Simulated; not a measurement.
Reactions of AlBFH$_{4}$NO, SMILES `OB(F)[NH][AlH2]`.

Computed with an electronic-structure code on PBE0-D4/def2-TZVP structures; ΔE is electronic, products minus reactants. CCSD(T)/CBS is the MP2 limit (def2-TZVPP, def2-QZVPP) plus CCSD(T) − MP2 in def2-TZVPP, frozen cores. This one scheme is used for every species. Functionals use def2-TZVPP. For Br, Ge outer-core shells are correlated without core-valence functions, which leaves a few kJ/mol of doubt a bond. Scalar relativity is left out up to krypton. Each species was taken in one conformer, which may not be the lowest. Close contacts that the SMILES don't draw, and that count in the energies: Al···F 2.01 Å in `CB(F)[NH][AlH2]`.

| reaction | HF/CBS(def2) (eV) | ωB97X-V (eV) | ωB97M-V (eV) | CCSD(T)/CBS(def2) (eV) |
| --- | --- | --- | --- | --- |
| `OB(F)[NH][AlH2]` + H₂O → `OB(O)F` + `[NH2][AlH2]` | -0.36 | -0.29 | -0.29 | -0.25 |
| `OB(F)[NH][AlH2]` + `[O]1[SiH2][GeH2]1` → `OB[NH][AlH2]` + `[F][GeH]1[O][SiH2]1` | 0.96 | 0.84 | 0.87 | 0.87 |
| `OB(F)[NH][AlH2]` + `CC(C)F` → `OB(F)F` + `CC(C)[NH][AlH2]` | -0.26 | -0.30 | -0.32 | -0.39 |
| `OB(F)[NH][AlH2]` + CH₄ → `CB(F)[NH][AlH2]` + H₂O | 1.53 | 1.26 | 1.25 | 1.19 |
| `OB(F)[NH][AlH2]` + `O[SiH](O)O` → `O[SiH](O)[O][AlH2]` + `NB(O)F` | -0.73 | -0.61 | -0.60 | -0.61 |
| `OB(F)[NH][AlH2]` + CH₃OH → `COB(O)F` + `[NH2][AlH2]` | -0.34 | -0.31 | -0.31 | -0.30 |
| `OB(F)[NH][AlH2]` + HBr → `OB(F)Br` + `[NH2][AlH2]` | 0.40 | 0.30 | 0.30 | 0.29 |
| `OB(F)[NH][AlH2]` + `C=C=N` → `C=C=[N][AlH2]` + `NB(O)F` | -0.28 | -0.18 | -0.18 | -0.18 |
| `OB(F)[NH][AlH2]` + H₂ → `OB[NH][AlH2]` + H–F | 1.40 | 1.33 | 1.35 | 1.26 |
| `OB(F)[NH][AlH2]` + `C[O][AlH2]` → `COB(O)F` + `[AlH2][NH][AlH2]` | 0.13 | 0.13 | 0.12 | 0.10 |

Largest T1 diagnostic: 0.015, for `C=C=[N][AlH2]`.

Wall times of runs on species here (2 to 15 atoms): PBE0-D4/def2-TZVPP single point (25 runs), 0.05 to 6 s each; CCSD(T)/def2-QZVPP single point (9 runs), 0.15 to 87 s each; PBE0-D4/def2-TZVP relaxation (25 runs), 0.15 to 52 s each; PBE0-D4/def2-TZVP vibrational analysis (24 runs), 0.15 s to 4.3 min each. They ran on 2 to 4 threads of various AMD EPYC, Arm Neoverse and Intel Xeon processors (where recorded). Some hosts were shared with other jobs. The program was a development build.
